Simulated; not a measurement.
Relaxed structures of C2H4BCl, closed shell (PBE0-D4/def2-TZVP; forces vanish, vibrations not checked; lower isomers may exist, and structures with a doubtful reference or unclear bonds are left out; Å). Program: an electronic-structure code. Basis: def2-TZVPP. Cores are frozen in the correlated methods.

(1) Rank them by CCSD(T) energy, lowest first, and give each one's height above the lowest. Links in brackets join atoms within 1.22 times the sum of their covalent radii (1.1 for two metals). (To be estimated.)
A.
C₂H₄BCl ([CH2][CH][BH][Cl])
```
8
angstrom
Cl -2.2780 1.9220 -0.0447
B -1.3140 0.5224 -0.4617
C -0.1742 0.0523 0.4458
C 0.5489 -1.0196 0.1058
H -1.5855 -0.0422 -1.4778
H 0.0628 0.5759 1.3693
H 0.3388 -1.5654 -0.8096
H 1.3674 -1.3933 0.7144
```
B.
C₂H₄BCl ([Cl][B]1[CH2][CH2]1)
```
8
angstrom
Cl -2.4867 0.8078 -0.4111
B -0.8739 0.2839 -0.1444
C 0.5672 0.6290 0.1625
C 0.1208 -0.8525 -0.0488
H 1.2030 1.0668 -0.6020
H 0.8616 0.9168 1.1680
H 0.4744 -1.3509 -0.9472
H 0.1336 -1.5009 0.8229
```
C.
C₂H₄BCl ([BH2][C]([CH2])[Cl])
```
8
angstrom
Cl -1.6342 0.5992 -1.3464
B 0.6172 1.1203 0.2898
C -0.3562 0.0778 -0.2831
C -0.2492 -1.2218 0.0115
H 0.5240 2.2785 0.0256
H 1.4793 0.7232 1.0163
H -0.9233 -1.9755 -0.3812
H 0.5467 -1.5430 0.6733
```

No T1 diagnostic of these runs exceeds 0.012. The restricted Hartree–Fock reference is unstable towards an unrestricted one at one or more of these structures.

Results:

(1) Computed: A (0.0 kJ/mol), B (69.7 kJ/mol), C (156.8 kJ/mol). Heights count from the lowest.

For scale, one of the runs: CCSD(T)/def2-TZVPP, 191 basis functions, launched by `dft run in.yaml --threads 2 --pin off --events-out ev --progress --plain --max-ram 4352MiB`. Hardware: 2 CPU threads of a Oxide Virtual Turin-like, shared host. Wall time 32 s; peak host memory 2.1 GiB.
